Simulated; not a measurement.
The gradient vanishes at this geometry of ClH5OSi2 (drawn as [SiH3]O[SiH2]Cl) (point group Cs).

```xyz
9

Si    -1.5797     0.3254    -0.3369
O      0.0175    -0.0907    -0.2844
Si     1.4914    -0.2850     0.3872
Cl     2.7726    -1.0766    -1.0214
H     -2.3439    -0.4784     0.6649
H     -2.0887     0.0424    -1.7096
H     -1.7328     1.7794    -0.0269
H      1.4191    -1.2487     1.5201
H      2.0445     1.0323     0.8069
```
Charge 0, spin multiplicity 1.

### Question
A frequency calculation with PBE/def2-TZVP, restricted follows. What does it show?

### Answer
First-order saddle, 54i cm⁻¹. Modes (cm⁻¹): 54i, 28, 44, 207, 518, 591, 613, 692, 704, 719, 867, 922, 922, 928, 960, 1117, 2166, 2171, 2186, 2189, 2194. The lowest imaginary mode moves mainly H5, H7, O2, H9, H8. Stepping along it and relaxing lowers the energy by 0.81 kcal/mol: the bonds are kept (that point against this one: sorted bond angles differing by up to 13°; Cl–Si–O–Si torsions 52° against 180°), and the point group is then C1 (minimum).
